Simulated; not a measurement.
The astatine anion At- inside a hard spherical wall (all orbitals vanish at R), configuration held at [Rn] and not refilled when levels cross. All-electron calculation, scalar-relativistic Kohn-Sham, PBEsol, spin-polarised, spherical densities, finite nucleus; Fermi nuclear charge, rms radius 5.5391 fm. Program: a radial shooting solver on a logarithmic mesh with Libxc functionals. Eigenvalues in eV for spin up, with the zero of energy where the potential of the charges vanishes at infinity; a dash marks a level that is unbound or too diffuse for the functional's potential to be trusted. A positive occupied level is held by the wall or, in an anion where self-interaction has pushed it up, behind a barrier. The pressure on the wall is -dE/dV.

R (bohr)  E (hartree)  kinetic (hartree)    e(5p)    e(5d)    e(6s)   e(6p)  e(7s, empty)  e(6d, empty)  pressure (GPa)
20        -22854.1322          26088.062  -109.36  -32.184  -12.207  -0.046         2.330         2.928        < 0.0001
10        -22854.1304          26088.075  -109.20  -32.028  -12.062   0.082         4.255         6.333          0.0359
8         -22854.1213          26088.130  -108.76  -31.592  -11.673   0.437         5.895         8.125           0.376
6         -22854.0497          26088.509  -106.89  -29.752  -10.115   1.966        10.994        12.088            5.83
4         -22853.2111          26092.220  -97.957  -21.172   -2.936  10.515        36.347        27.564             183
3         -22850.0442          26104.761  -82.556   -6.857   12.046  30.269        90.580        58.734            1760
1.5       -22754.2071          26417.075   53.735   142.23   289.17  360.94        761.49        453.58          291000

Time and hardware: 7 timed runs behind this took 0.26 to 0.3 s of wall time each (median 0.27 s), on one thread (processor not recorded).
